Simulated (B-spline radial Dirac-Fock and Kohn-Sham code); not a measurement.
**Magnetic form factor of the 6d shell of Mt⁴⁺**

System: meitnerium as Mt⁴⁺, configuration [Rn] 5f14 6d5 (predicted ground configuration).

These are calculated numbers from a B-spline atomic structure program; the model is Dirac-Fock densities. ⟨j_K⟩ is the integral of the 6d radial density with the spherical Bessel function j_K(4πsr), s = sin θ/λ.

```tsv
s (Å⁻¹)	⟨j0⟩	⟨j2⟩	⟨j4⟩
0	1.0000	0.0000	0.0000
0.05	0.9414	0.0232	0.0002
0.1	0.7837	0.0825	0.0029
0.15	0.5724	0.1531	0.0125
0.2	0.3589	0.2095	0.0311
0.25	0.1817	0.2361	0.0569
0.3	0.0580	0.2307	0.0842
0.35	-0.0129	0.2009	0.1072
0.4	-0.0422	0.1579	0.1216
0.45	-0.0444	0.1123	0.1258
0.5	-0.0321	0.0711	0.1209
0.6	0.0020	0.0147	0.0929
0.7	0.0238	-0.0077	0.0575
0.8	0.0286	-0.0088	0.0279
0.9	0.0229	-0.0012	0.0087
1	0.0136	0.0071	-0.0007
1.1	0.0053	0.0126	-0.0032
1.2	-0.0003	0.0146	-0.0016
1.4	-0.0032	0.0112	0.0048
1.6	-0.0002	0.0049	0.0086
```

Radial moments of the shell: ⟨r²⟩ = 3.272, ⟨r⁴⟩ = 16.40, ⟨r⁶⟩ = 119.3 in powers of bohr.
